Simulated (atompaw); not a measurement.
PBEsol PAW (atompaw) dataset for ruthenium, scalar-relativistic all-electron reference.

The input file (atompaw 4.2.0.5):

```
Ru 44
GGA-PBESOL scalarrelativistic loggrid 1500 logderivrange -2 5 176
5 5 4 0 0 0
5 0 0
5 1 1
4 2 7
0 0 0
c
c
c
c
v
c
c
c
v
c
v
2
3.00 2.65 2.15 2.15
y
0.85
n
y
0.5
n
y
2.25
n
custom rrkj gramschmidtortho sinc
bessel
3.00
3.00
3.00
3.00
2.00
3.00
PWSCFOUT
UPFDX 0.0125d0 UPFXMIN -7.d0 UPFZMESH 44.d0
END
```

Command:

```bash
atompaw < Ru.input > Ru.log
```

The program printed (summary file):

```
Completed calculations for Ru (AE)

 Exchange-correlation type: GGA, Perdew-Burke-Ernzerhof modified (PBEsol)

 Radial integration grid is logarithmic
 r0 =   1.9588811E-04 h =   8.6190767E-03   n =      1500 rmax =   8.0000000E+01

 Scalar relativistic calculation

 AEatom converged in  29 iterations
   nz     =  44.00
   delta  =       1.283507253715E-14

 All Electron Orbital energies:
  n  l      occupancy      energy
  1  0      2.0000000E+00 -1.6115394E+03
  2  0      2.0000000E+00 -2.3181761E+02
  3  0      2.0000000E+00 -4.0898682E+01
  4  0      2.0000000E+00 -5.7282369E+00
  5  0      0.0000000E+00 -3.9333481E-01
  2  1      6.0000000E+00 -2.0767092E+02
  3  1      6.0000000E+00 -3.2965057E+01
  4  1      6.0000000E+00 -3.5291857E+00
  5  1      1.0000000E+00 -1.2632636E-01
  3  2      1.0000000E+01 -2.0189221E+01
  4  2      7.0000000E+00 -4.9829378E-01

 Total energy
   Total                    :    -9056.60875803522504

 ---
 Completed calculations for Ru (SC)

 Exchange-correlation type: GGA, Perdew-Burke-Ernzerhof modified (PBEsol)

 Radial integration grid is logarithmic
 r0 =   1.9588811E-04 h =   8.6190767E-03   n =      1500 rmax =   8.0000000E+01

 Scalar relativistic calculation

 SCatom converged in   5 iterations
   nz     =  44.00
   delta  =       2.907108664288E-16

 Valence Electron Orbital energies:
  n  l      occupancy      energy
   5  0      0.0000000E+00 -3.9333481E-01
   5  1      1.0000000E+00 -1.2632636E-01
   4  2      7.0000000E+00 -4.9829378E-01

 Total energy
   Total                    :    -9056.60875802305600
   Valence                  :     -284.18988181421105

 PAW parameters:
       lmax =            2
         rc =    3.0244073570645660
        irc =         1120
   rc_shape =    2.6575909832727644
    rc_vloc =    2.1609442661467511
    rc_core =    2.1609442661467511
   Vloc: truncated form - Vps(r)=A.sin(qr)/r for r<rc
   Projector type: RRKJ pseudization + Gram-Schmidt ortho.
   Sinc^2 compensation charge shape zeroed at   2.6576E+00

 Number of basis functions     6
 No.   n  nodes  l      Energy         Cp coeff         Occ
  1    5    4    0   -0.3933348E+00  0.1000000E+01  0.0000000E+00
  2  999    5    0    0.8500000E+00  0.3532480E-01  0.0000000E+00
  3    5    3    1   -0.1263264E+00  0.1000000E+01  0.1000000E+01
  4  999    4    1    0.5000000E+00  0.1265557E-01  0.0000000E+00
  5    4    1    2   -0.4982938E+00  0.1000000E+01  0.7000000E+01
  6  999    2    2    0.2250000E+01  0.6583722E+00  0.0000000E+00

 Eigenvalues of overlap operator (in the basis of projectors):
    1        2.01447913E-03
    2        5.03145164E-01
    3        5.21819555E-01
    4        1.03030356E+00
    5        6.37143783E+00
    6        3.70418725E+01

 Orbital leakage outside PAW augmentation regions
   orb  is_core?  %out_of_sphere
   1 0    T           0.00
   2 0    T           0.00
   3 0    T           0.00
   4 0    T           0.01
   5 0    F          52.25
   2 1    T           0.00
   3 1    T           0.00
   4 1    T           0.10
   5 1    F          82.72
   3 2    T           0.00
   4 2    F           6.71

 Summary of PAW energies
   Total valence energy     :   -284.19131195017684
   Smooth energy            :     19.20296561704993
   One center               :   -303.39427756722677
   Smooth kinetic           :     20.98176954351479
   Vloc energy              :      1.63778663361048
   Smooth exch-corr         :     -6.65333073485077
   One-center xc            :   -255.29160667180611
```

The run took about 4.5 s on one core of a shared server CPU.
